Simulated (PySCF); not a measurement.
Species: C7H12O.
Z-matrix (Å and degrees, PBE0-D3(BJ)/def2-SVP geometry), rows numbered from 1:
```
C 
C   1  1.3468
C   2  1.5047  1  119.72
C   2  1.4699  1  121.40  3  -179.93
C   4  1.4992  2  119.77  1    -0.69
C   4  1.3500  2  120.24  1   179.16
O   6  1.3469  4  122.56  2  -179.95
C   7  1.4006  6  116.15  4   179.41
H   1  1.0913  2  122.41  3   179.86
H   1  1.0927  2  120.76  3    -0.11
H   3  1.1023  2  111.52  1  -119.49
H   3  1.0981  2  110.81  1     0.61
H   3  1.1022  2  111.52  1   120.79
H   5  1.0967  4  110.79  2  -178.53
H   5  1.1020  4  111.14  2   -58.04
H   5  1.1023  4  111.17  2    61.08
H   6  1.0951  4  122.10  2     0.12
H   8  1.0976  7  107.31  6   179.24
H   8  1.1050  7  111.74  6   -61.77
H   8  1.1050  7  111.75  6    60.27
```

Computed with PBE0-D3(BJ)/def2-SVP geometry optimisation, gas phase in PySCF 2.14.0.

Take the most abundant isotopes and a rigid rotor. The values belong to one conformer with, in the numbering `[CH2:1]=[C:2]([CH3:3])/[C:4]([CH3:5])=[CH:6]/[O:7][CH3:8]`, C1–C2–C4–C5 -1°, C4–C6–O7–C8 179°.

Give the principal moments of inertia and the rotational constants in cm⁻¹.

Ia = 135.82, Ib = 427.57, Ic = 553.79 u·Å²; 505379 MHz·u·Å²/I gives 3721, 1182 and 912.6 MHz, that is A = 0.12412, B = 0.03943, C = 0.03044 cm⁻¹.

Classify the top.

An asymmetric top; Ray's κ = -0.808.

Is it planar, by Δ = Ic − Ia − Ib?

Not planar: Δ = Ic − Ia − Ib = -9.60 u·Å². For a rigid frame Δ = −2 Σ m c², so Σ m c² = 4.80 u·Å² lies off the ab plane: 4.79 from hydrogen and 0.01 from heavier atoms. The atom farthest from that plane is 0.92 Å away.

Give the other two planar moments, Paa and Pbb, and the rms extents of the mass along the axes.

Paa = Σ m a² = (Ib + Ic − Ia)/2 = 422.77 and Pbb = Σ m b² = (Ia + Ic − Ib)/2 = 131.02 u·Å². With the mass M = 112.09 u, the rms extents √(P/M) along a, b and c are 1.94, 1.08, 0.21 Å.

Give the coordinates in the principal-axis frame, origin at the centre of mass.

The sense of each axis is arbitrary; atoms in the order of the calculation.
```
atom  mass (u)   a (Å)   b (Å)   c (Å)
  C1    12.000  -2.774   0.406   0.016
  C2    12.000  -1.615  -0.279   0.001
  C3    12.000  -1.637  -1.783  -0.009
  C4    12.000  -0.317   0.412  -0.004
  C5    12.000  -0.272   1.910  -0.008
  C6    12.000   0.831  -0.298  -0.002
  O7    15.995   2.045   0.286  -0.005
  C8    12.000   3.146  -0.578   0.011
  H9     1.008  -2.809   1.497   0.026
 H10     1.008  -3.733  -0.118   0.018
 H11     1.008  -1.131  -2.201   0.876
 H12     1.008  -2.669  -2.158  -0.014
 H13     1.008  -1.126  -2.189  -0.898
 H14     1.008   0.765   2.268  -0.038
 H15     1.008  -0.805   2.322  -0.880
 H16     1.008  -0.754   2.326   0.892
 H17     1.008   0.838  -1.393   0.002
 H18     1.008   4.050   0.044  -0.008
 H19     1.008   3.165  -1.201   0.924
 H20     1.008   3.157  -1.243  -0.871
```

List the rotational levels J(Ka,Kc) to J = 5 (K).

Above 0(0,0), as E/k:
J = 1: 1(0,1) 0.101, 1(1,1) 0.222, 1(1,0) 0.235
J = 2: 2(0,2) 0.301, 2(1,2) 0.410, 2(1,1) 0.449, 2(2,1) 0.815, 2(2,0) 0.816
J = 3: 3(0,3) 0.598, 3(1,3) 0.692, 3(1,2) 0.770, 3(2,2) 1.116, 3(2,1) 1.121, 3(3,1) 1.759, 3(3,0) 1.759
J = 4: 4(0,4) 0.991, 4(1,4) 1.066, 4(1,3) 1.195, 4(2,3) 1.518, 4(2,2) 1.532, 4(3,2) 2.162, 4(3,1) 2.163, 4(4,1) 3.059, 4(4,0) 3.059
J = 5: 5(0,5) 1.476, 5(1,5) 1.533, 5(1,4) 1.726, 5(2,4) 2.018, 5(2,3) 2.050, 5(3,3) 2.668, 5(3,2) 2.669, 5(4,2) 3.564, 5(4,1) 3.564, 5(5,1) 4.717, 5(5,0) 4.717
Those of J = 1 are B + C, A + C and A + B.

Predict some low-J microwave lines.

The dipole components are |μa| = 1.63 D, |μb| = 1.46 D, |μc| = 0.02 D. The squared components, which scale the intensities, stand as 1.00 : 0.80 : 0.00 (a : b : c). Some lines, for components of 0.1 D or more:

```
type  branch         J(Ka,Kc)    MHz  lower level (cm⁻¹)
   b       R  4(1,3) ← 3(2,2)   1647               0.776
   a       Q  4(1,3) ← 4(1,4)   2687               0.741
   b       Q  2(1,1) ← 2(0,2)   3098               0.209
   b       Q  4(1,3) ← 4(0,4)   4261               0.689
   b       R  5(1,4) ← 4(2,3)   4332               1.055
   a       R  3(1,3) ← 2(1,2)   5867               0.285
   b       Q  5(2,3) ← 5(1,4)   6768               1.199
   b       R  3(1,3) ← 2(0,2)   8157               0.209
   b       R  5(0,5) ← 4(1,4)   8523               0.741
   a       R  4(1,3) ← 3(1,2)   8873               0.535
   a       R  5(1,5) ← 4(1,4)   9720               0.741
   a       R  5(4,2) ← 4(4,1)  10518               2.126
   a       R  5(1,4) ← 4(1,3)  11047               0.831
   b       R  5(1,5) ← 4(0,4)  11294               0.689
   b       R  2(2,1) ← 1(1,0)  12075               0.164
   b       Q  3(3,1) ← 3(2,2)  13381               0.776
   b       Q  5(3,3) ← 5(2,4)  13540               1.403
   b       R  3(2,1) ← 2(1,2)  14810               0.285
   b       R  5(3,2) ← 4(2,3)  23994               1.055
   b       Q  5(5,1) ← 5(4,2)  24021               2.477
   b       R  5(4,1) ← 4(3,2)  29200               1.503
   b       R  5(5,0) ← 4(4,1)  34539               2.126
```

Not checked by PBE0-D3(BJ)/def2-SVP frequencies. These are rigid-rotor constants of the computed structure; measured ground-state constants (B0) also hold zero-point vibration. A rigid rotor knows nothing of internal rotation, which can split or shift real lines.

Time: 70 s; peak memory 0.79 GiB. Hardware: one thread, Arm Neoverse V1 (aarch64), shared host with 32 logical CPUs at a one-minute load of 11. This is the geometry optimisation.
